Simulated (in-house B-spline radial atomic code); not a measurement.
Inner levels of francium as electrons are removed. A shift is the extra binding of the orbital against the neutral atom ([Rn] 7s1). The density at the nucleus is averaged over the nuclear charge. Computed with a B-spline radial code for spherical atoms: Dirac-Hartree-Fock, average of the configuration, finite nuclei.

```tsv
ion	configuration	shift of 5p1/2 (eV)	shift of 4p1/2 (eV)	shift of 3p3/2 (eV)	radius of 5p1/2 (bohr)	radius of 4p1/2 (bohr)	radius of 3p3/2 (bohr)	Σ<r²> (bohr²)	change of density at nucleus (bohr⁻³)
Fr	[Rn] 7s1	0	0	0	0.79516	0.34965	0.16777	106.11	-
Fr+	[Xe] 4f14 5d10 6s2 6p6	5.0307	5.0373	5.0395	0.79512	0.34965	0.16777	65.645	-37.45
Fr2+	[Xe] 4f14 5d10 6s2 6p5	15.904	16.018	16.056	0.79568	0.34965	0.16777	57.346	11.74
Fr3+	[Xe] 4f14 5d10 6s2 6p4	27.633	27.902	27.989	0.79562	0.34965	0.16777	50.346	66.14
Fr4+	[Xe] 4f14 5d10 6s2 6p3	40.116	40.593	40.744	0.79547	0.34965	0.16777	44.26	125.31
Fr5+	[Xe] 4f14 5d10 6s2 6p2	53.282	54.025	54.257	0.79523	0.34965	0.16777	38.864	188.03
Fr6+	[Xe] 4f14 5d10 6s2 6p1	67.076	68.147	68.478	0.79488	0.34965	0.16777	34.011	254.3
Fr7+	[Xe] 4f14 5d10 6s2	81.457	82.92	83.37	0.79443	0.34964	0.16777	29.599	323.88
Fr8+	[Xe] 4f14 5d10 6s1	98	99.946	100.52	0.79304	0.34962	0.16777	26.353	-388.63
Fr9+	[Xe] 4f14 5d10	115.05	117.56	118.28	0.79152	0.34959	0.16777	23.328	-1177.47
Fr10+	[Xe] 4f14 5d9	?	?	?	?	?	?	?	?
Fr11+	[Xe] 4f14 5d8	160.79	168.76	170.56	0.78151	0.34945	0.16775	20.332	-935.85
Fr12+	[Xe] 4f14 5d7	184.46	195.49	197.96	0.77645	0.34937	0.16774	18.966	-801.21
Fr13+	[Xe] 4f14 5d6	208.63	222.96	226.15	0.77137	0.34928	0.16772	17.676	-657.79
Fr14+	[Xe] 4f14 5d5	?	?	?	?	?	?	?	?
Fr15+	[Xe] 4f14 5d4	258.41	279.99	284.89	0.7612	0.34907	0.16769	15.291	-344.35
Fr16+	[Xe] 4f14 5d3	283.99	309.53	315.41	0.75614	0.34895	0.16768	14.185	-174.76
Fr17+	[Xe] 4f14 5d2	310.01	339.72	346.66	0.75109	0.34881	0.16766	13.131	3.39
Fr18+	[Xe] 4f14 5d1	?	?	?	?	?	?	?	?
Fr19+	[Xe] 4f14	363.35	402.02	411.36	0.74109	0.34851	0.16762	11.158	385.21
```

(1) Fill in the row of Fr10+.

(2) Fill in the row of Fr14+.

(3) Fill in the row of Fr18+.

Results:

(1) shift of 5p1/2 (eV): 137.65; shift of 4p1/2 (eV): 142.77; shift of 3p3/2 (eV): 144; radius of 5p1/2 (bohr): 0.78654; radius of 4p1/2 (bohr): 0.34952; radius of 3p3/2 (bohr): 0.16776; Σ<r²> (bohr²): 21.782; change of density at nucleus (bohr⁻³): -1061.21.

(2) shift of 5p1/2 (eV): 233.28; shift of 4p1/2 (eV): 251.13; shift of 3p3/2 (eV): 255.14; radius of 5p1/2 (bohr): 0.76628; radius of 4p1/2 (bohr): 0.34918; radius of 3p3/2 (bohr): 0.16771; Σ<r²> (bohr²): 16.453; change of density at nucleus (bohr⁻³): -505.54.

(3) shift of 5p1/2 (eV): 336.47; shift of 4p1/2 (eV): 370.55; shift of 3p3/2 (eV): 378.65; radius of 5p1/2 (bohr): 0.74608; radius of 4p1/2 (bohr): 0.34867; radius of 3p3/2 (bohr): 0.16764; Σ<r²> (bohr²): 12.123; change of density at nucleus (bohr⁻³): 190.01.

Time and hardware: 20 timed runs behind this needed 1.1 to 2.3 s of wall time each (median 1.6 s), on one thread (processor not recorded).
